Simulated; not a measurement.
Reaction (ligand exchange at the Al–O bond): `C[CH](C)[AlH][OH]` + H₂S → `C[CH](C)[AlH][SH]` + H₂O

Isolated molecules relaxed with PBE0-D4/def2-TZVP; ΔE leaves out vibrations. CCSD(T)/CBS is the MP2 limit (def2-TZVPP, def2-QZVPP) plus CCSD(T) − MP2 in def2-TZVPP, frozen cores. This one scheme is used for every species. DFT in def2-TZVPP. One conformer a species, not always the lowest.

**Question.** Is it downhill or uphill in electronic energy at CCSD(T)/CBS, and by how much? (Estimate.)

**Answer.** The program gave: Uphill: ΔE = +3.6 kcal/mol.

**Question.** What do these levels give: PBE-D4, CAM-B3LYP-D4, ωB97M-V, B2PLYP, revPBE, r2SCAN, r2SCANh, CAM-B3LYP, LC-ωPBE, RPA@PBE/def2-TZVPP, HF/def2-TZVPP, HF/def2-QZVPP? (Estimate.)

**Answer.** Computed: PBE-D4 2.5, CAM-B3LYP-D4 6.5, ωB97M-V 4.7, B2PLYP 5.9, revPBE 3.5, r2SCAN 4.3, r2SCANh 4.1, CAM-B3LYP 7.3, LC-ωPBE 4.8, RPA@PBE/def2-TZVPP 5.5, HF/def2-TZVPP 6.6, HF/def2-QZVPP 6.9 kcal/mol.

Largest T1 diagnostic among the species: 0.011.

In def2-TZVPP, CCSD(T) changes the Hartree–Fock value by −2.1 kcal/mol (the triples alone add −0.6 kcal/mol) and MP2 changes it by −2.5 kcal/mol. At CCSD(T), def2-SVP lies +2.5 kcal/mol from the extrapolated value and def2-TZVPP +1.0 kcal/mol.

Wall-clock times of runs on species here (3 to 14 atoms): PBE-D4/def2-TZVPP single point (4 runs), 0.2 to 4 s each; CCSD(T)/def2-TZVPP single point (4 runs), 0.3 s to 15 min each. They ran on 2 to 4 threads of AMD EPYC 7B13 or Arm Neoverse V1 (where recorded). Some hosts were shared, and the program was a development build.
